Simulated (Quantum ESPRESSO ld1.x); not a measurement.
Fm97+, 3 electrons, occupied as [He] 2s1 (the NIST ground configuration). Calculated with ld1.x of Quantum ESPRESSO 7.5: Dirac Kohn-Sham, PBEsol, spin-unpolarised, spherical densities, point nucleus.

Radial electron density D(r) = 4 pi r^2 rho(r):

```
   r/bohr * D(r) (the largest magnitude, 135, reaches the edge; | marks zero)
 0.001048 |             *
 0.001259 |                *
 0.001514 |                    *
  0.00182 |                        *
 0.002187 |                             *
 0.002629 |                                  *
  0.00316 |                                        *
 0.003829 |                                             *
 0.004602 |                                                  *
 0.005532 |                                                     *
  0.00665 |                                                      *
 0.007993 |                                                     *
 0.009608 |                                                *
  0.01155 |                                          *
  0.01388 |                                 *
  0.01669 |                        *
  0.02006 |                 *
  0.02411 |            *
  0.02898 |         *
  0.03483 |         *
  0.04187 |        *
  0.05033 |       *
   0.0605 |     *
  0.07272 |  *
  0.08741 |*
   0.1051 *
   0.1263 *
   0.1518 *
```

D(r) has 1 maximum, at r = 0.00665 bohr.

Run time: the run behind this took 0.53 s of wall time on one thread (processor not recorded).
